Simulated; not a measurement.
A structure relaxed at PBE0-D4/def2-TZVP, charge 0, multiplicity 1:

```xyz
20

C     3.059    1.291    0.407
C     1.622    0.909    0.246
C     0.618    1.910    0.304
C    -0.689    1.559    0.157
C    -1.023    0.205   -0.050
C    -2.346   -0.251   -0.213
C    -2.601   -1.581   -0.411
C    -1.540   -2.505   -0.454
C    -0.245   -2.089   -0.300
C     0.047   -0.725   -0.094
N     1.343   -0.355    0.055
H     3.360    2.007   -0.363
H     3.687    0.405    0.334
H     3.228    1.770    1.376
H     0.904    2.944    0.464
H    -1.478    2.304    0.197
H    -3.158    0.468   -0.178
H    -3.620   -1.928   -0.535
H    -1.754   -3.556   -0.612
H     0.586   -2.783   -0.330
```

**Question.** Give its formula and SMILES.

**Answer.** C10H9N, `Cc1ccc2ccccc2n1`.

**Question.** Point group (tolerance 0.08 Å, 0.16 Å for H)?

**Answer.** Cs.

**Question.** Summarise the bond lengths by kind.

**Answer.** 10 × C–C 1.361 to 1.496 Å; 9 × C–H 1.083 to 1.094 Å; 2 × C–N 1.309 to 1.356 Å.

Program: an electronic-structure code.

Wall-clock time of a run on this molecule (20 atoms): PBE0-D4/def2-TZVP relaxation, 14 s. It ran on one NVIDIA H100 GPU, with 4 threads of AMD EPYC 7R13. The host and GPU were shared with other jobs. The program was a development build.
